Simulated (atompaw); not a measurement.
# At: one change to a PAW (atompaw) potential, before and after

atompaw 4.2.0.5 input, output lines left out:

```
At 85
LDA-PW scalarrelativistic loggrid 2001 logderivrange -3 5 201
6 6 5 4 0 0
6 1 5
0 0 0
c
c
c
c
c
v
c
c
c
c
v
c
c
c
c
1
2.30 2.10 2.10 1.25
y
-0.4
n
y
0.4
n
custom polynom gramschmidtortho besselshape
bessel
2.30
1.80
2.30
2.30
```

Change: all radii scaled by about 1.11 (s 2.56, p 2.56 bohr); local potential bessel scheme, radius 2.34 bohr; augmentation besselshape compensation charge, radius 2.34 bohr; PAW radius 2.56 bohr; waves and projectors: custom polynom gramschmidtortho; core correction smooth core density matched at 1.40 bohr.

Cutoffs: the cutoffs (Ry, on a coarse ladder) from which the occupation-weighted sum of valence levels, in a spherical-Bessel basis at the reference potential, stays within 10 and 1 mRy of its value at 400 Ry; they do not see the model core or the augmentation charge, which bear on the density cutoff.

Task: What does the change do?

Result: The potential gets softer (12 Ry and 15 Ry → 6 Ry and 12 Ry); neither file shows a bound ghost. A larger radius leaves more room for a smooth pseudo-wave, so fewer plane waves are needed.

| quantity | base | changed |
| --- | --- | --- |
| cutoff, loose | 12 Ry | 6 Ry |
| cutoff, tight | 15 Ry | 12 Ry |
| bound ghosts | none | none |
| lowest overlap eigenvalue by channel | s 0.01, p 0.37 | s 0.16, p 0.47 |

 The cutoffs see the waves, projectors and local potential, not the compensation charge or the core.

Time and hardware: of two timed runs behind this, the shorter needed 5.7 s of wall time and the longer 6.1 s, on one thread (processor not recorded).
